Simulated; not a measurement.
Someone proposes this structure and relaxes it. C2H4F2Si2 (intended: SMILES F[SiH2]C1=C[Si@@H]1F), every atom displaced at random, sigma 0.10 A.

```xyz
10

F      2.4966     1.0725    -1.2184
Si     1.7919    -0.2855    -0.1727
C     -0.1528     0.2046     0.0131
C     -1.1090     1.1036     0.3380
Si    -1.8544    -0.2982    -0.0828
F     -2.2346    -1.4149     1.1918
H      1.9746    -1.5856    -0.5084
H      2.5107    -0.1170     1.1505
H     -1.4188     2.0822     0.7510
H     -2.0043    -0.7618    -1.4621
```
Charge 0, spin multiplicity 1.

Calculation: PBE0/def2-TZVP, restricted.

After 19 energy evaluations the energy has fallen by 60.7 kcal/mol and the intended bonds are there. The end point (C1): minimum.

Final geometry:
```xyz
10

F      2.4576     1.3329    -0.1441
Si     1.7564    -0.1048    -0.0721
C     -0.0717     0.0652    -0.0349
C     -0.9942     1.0573    -0.0458
Si    -1.7669    -0.5324     0.0701
F     -2.3738    -1.0848     1.4357
H      2.1610    -0.8686    -1.2757
H      2.2194    -0.7810     1.1619
H     -0.9035     2.1370    -0.0821
H     -2.4842    -1.2209    -1.0130
```

Another start of this set ends 4.07 kcal/mol lower at this level (F[SiH2]C#C[SiH2]F; C2). Bonds are judged by distance (1.2 times the sum of covalent radii, 1.32 for bridging hydrogen, 1.5 where pieces are held stiffly; atoms across a flat four-ring of two O, N, S or halogen bridges, and doubly bridged s-block atoms, are not joined).

The first relaxation and Hessian took roughly 12 core-minutes.
